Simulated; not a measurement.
Start from `O=[C]([AlH2])CBr` and change one atom or group to get `O=[C]([AlH2])O[SiH3]`.

PBE0-D4/def2-TZVP geometries, multiplicity 1. Each molecule was computed in one conformer, which needn't be the lowest. `O=[C]([AlH2])CBr` holds a close contact that its SMILES doesn't draw: Br···Al 2.71 Å.

Scalar relativity is left out up to krypton. Spin–orbit coupling is left out; it splits and shifts lone-pair levels of the heavy atoms by tenths of an eV.

```json
{"property": "LUMO energy (PBE0/def2-TZVPP) / eV", "`O=[C]([AlH2])CBr`": "-1.49"}
{"property": "HOMO energy (PBE0/def2-TZVPP) / eV", "`O=[C]([AlH2])CBr`": "-6.73"}
{"property": "HOMO–LUMO gap (PBE0/def2-TZVPP) / eV", "`O=[C]([AlH2])CBr`": "5.24"}
{"property": "size of the dipole moment (ωB97M-V/def2-TZVPP) / D", "`O=[C]([AlH2])CBr`": "2.79"}
{"property": "HOMO–LUMO gap (ωB97M-V/def2-TZVPP) / eV", "`O=[C]([AlH2])CBr`": "9.73"}
{"property": "LUMO energy (PBE/def2-TZVPP) / eV", "`O=[C]([AlH2])CBr`": "-2.61"}
```

Question: Give the same properties after the change, and the shifts. (Best estimate.)

Answer: The calculation gave: 
| property | `O=[C]([AlH2])O[SiH3]` | shift |
| --- | --- | --- |
| LUMO energy (PBE0/def2-TZVPP) / eV | -2.40 | -0.91 |
| HOMO energy (PBE0/def2-TZVPP) / eV | -7.61 | -0.88 |
| HOMO–LUMO gap (PBE0/def2-TZVPP) / eV | 5.21 | -0.03 |
| size of the dipole moment (ωB97M-V/def2-TZVPP) / D | 1.46 | -1.33 |
| HOMO–LUMO gap (ωB97M-V/def2-TZVPP) / eV | 9.24 | -0.49 |
| LUMO energy (PBE/def2-TZVPP) / eV | -3.22 | -0.61 |

Dipoles are sizes alone; their direction can turn.

Positive LUMOs are unbound, so they and the gaps depend on the basis.

Wall times of runs on species here (9 to 10 atoms): PBE0-D4/def2-TZVPP single point (2 runs), 2.7 to 3.6 s each; B97M-V/def2-TZVPP single point, 12 s; wB97M-V/def2-TZVPP single point (2 runs), 11 to 14 s each; PBE0-D4/def2-TZVP relaxation (2 runs), 24 to 34 s each; PBE0-D4/def2-TZVP vibrational analysis, 2.6 min. They ran on 4 threads of Arm Neoverse V2. The hosts were shared, and the program was a development build.
